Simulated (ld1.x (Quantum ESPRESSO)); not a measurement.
## u(r) = r·R(r): atom against pseudo-atom (Fr)

Columns: radius, all-electron u(r) and pseudo u(r) of the 6s shell (level -29.16 eV) of francium in the configuration [Xe] 4f14 5d10 6s2 6p6 6d1 7s0 7p0; BP86, scalar-relativistic, TM semilocal scheme, ld1.x (Quantum ESPRESSO) 7.5.

```json
{"r (bohr)": "0.210", "all-electron": "-0.1752", "pseudo": "-0.0393"}
{"r (bohr)": "0.420", "all-electron": "0.1019", "pseudo": "-0.0954"}
{"r (bohr)": "0.630", "all-electron": "0.4797", "pseudo": "-0.1898"}
{"r (bohr)": "0.840", "all-electron": "0.1021", "pseudo": "-0.3441"}
{"r (bohr)": "1.050", "all-electron": "-0.4066", "pseudo": "-0.5556"}
{"r (bohr)": "1.260", "all-electron": "-0.7443", "pseudo": "-0.7652"}
{"r (bohr)": "1.470", "all-electron": "-0.8860", "pseudo": "-0.8861"}
{"r (bohr)": "1.680", "all-electron": "-0.8898", "pseudo": "-0.8898"}
{"r (bohr)": "1.890", "all-electron": "-0.8159", "pseudo": "-0.8159"}
{"r (bohr)": "2.100", "all-electron": "-0.7076", "pseudo": "-0.7076"}
{"r (bohr)": "2.310", "all-electron": "-0.5915", "pseudo": "-0.5915"}
{"r (bohr)": "2.520", "all-electron": "-0.4818", "pseudo": "-0.4818"}
{"r (bohr)": "2.730", "all-electron": "-0.3852", "pseudo": "-0.3852"}
{"r (bohr)": "2.940", "all-electron": "-0.3037", "pseudo": "-0.3037"}
{"r (bohr)": "3.150", "all-electron": "-0.2368", "pseudo": "-0.2368"}
{"r (bohr)": "3.360", "all-electron": "-0.1832", "pseudo": "-0.1832"}
{"r (bohr)": "3.570", "all-electron": "-0.1407", "pseudo": "-0.1407"}
{"r (bohr)": "3.780", "all-electron": "-0.1075", "pseudo": "-0.1075"}
{"r (bohr)": "3.990", "all-electron": "-0.0817", "pseudo": "-0.0817"}
{"r (bohr)": "4.200", "all-electron": "-0.0619", "pseudo": "-0.0619"}
{"r (bohr)": "4.410", "all-electron": "-0.0467", "pseudo": "-0.0467"}
{"r (bohr)": "4.620", "all-electron": "-0.0352", "pseudo": "-0.0352"}
{"r (bohr)": "4.830", "all-electron": "-0.0265", "pseudo": "-0.0265"}
{"r (bohr)": "5.040", "all-electron": "-0.0199", "pseudo": "-0.0199"}
{"r (bohr)": "5.250", "all-electron": "-0.0149", "pseudo": "-0.0149"}
{"r (bohr)": "5.460", "all-electron": "-0.0112", "pseudo": "-0.0112"}
```

Q: How many radial nodes do the two functions have?

A: The all-electron 6s function has n − l − 1 = 5 (the table is too coarse to show those close to the nucleus); the pseudo-wave has 0, since the states of the same l below it are removed with the core.

Q: At about which radius was the pseudo-wave matched?

A: 1.80 bohr. The columns agree to 0.0005 from 1.47 bohr on; several derivatives are matched, so the curves merge somewhat inside the radius.

Q: Is the pseudo-wave norm-conserving?

A: Yes: the TM semilocal scheme keeps the norm inside the radius equal to the all-electron one, which fixes the energy derivative of the logarithmic derivative at the level.

Cost: the run behind this took 6.1 s on one thread (processor not recorded).
